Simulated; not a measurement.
Reaction (ligand exchange at the Si–C bond): `O=C=C[SiH3]` + `OCS[SiH3]` → `[SiH3]OCS[SiH3]` + `C=C=O`

Calculated with an electronic-structure code (gas phase, PBE0-D4/def2-TZVP geometries, no zero-point term in ΔE). CBS: MP2 limit from def2 TZ/QZ plus the TZ coupled-cluster correction, frozen cores. This one scheme is used for every species. Functionals use def2-TZVPP. Each species was taken in one conformer, which may not be the lowest.

```csv
species,r2SCANh-D4 energy (Eh)
`O=C=C[SiH3]`,-443.25987
`OCS[SiH3]`,-804.57705
`[SiH3]OCS[SiH3]`,-1095.28211
`C=C=O`,-152.57279
```

Work out ΔE.

ΔE = (-1095.28211) + (-152.57279) − (-443.25987) − (-804.57705) = -0.01798 Eh = -47.2 kJ/mol. CCSD(T)/CBS gives -51.5 kJ/mol.

Largest T1 diagnostic among the species: 0.016.

From PBE to PBE0 (25 % exact exchange), in def2-TZVPP and without D4, ΔE moves by −3.7 kJ/mol. The D4 term adds −4.3 kJ/mol with B3LYP and −2.7 kJ/mol with PBE0; it sums over pairs of atoms, weighted by their polarisabilities, and B3LYP, whose exchange is more repulsive, gets the larger term. In def2-TZVPP, CCSD(T) changes the Hartree–Fock value by +12.1 kJ/mol (the triples alone add +2.8 kJ/mol) and MP2 changes it by +13.2 kJ/mol.

B3LYP here is the variant with VWN-RPA as its local correlation; programs differ in this.

Wall times of runs on species here (5 to 13 atoms): PBE0-D4/def2-TZVPP single point (4 runs), 0.8 to 4.3 s each; PBE0-D4/def2-TZVP vibrational analysis (4 runs), 21 s to 3 min each. They ran on 2 to 4 threads of Arm Neoverse V1 (where recorded). Some hosts were shared, and the program was a development build.
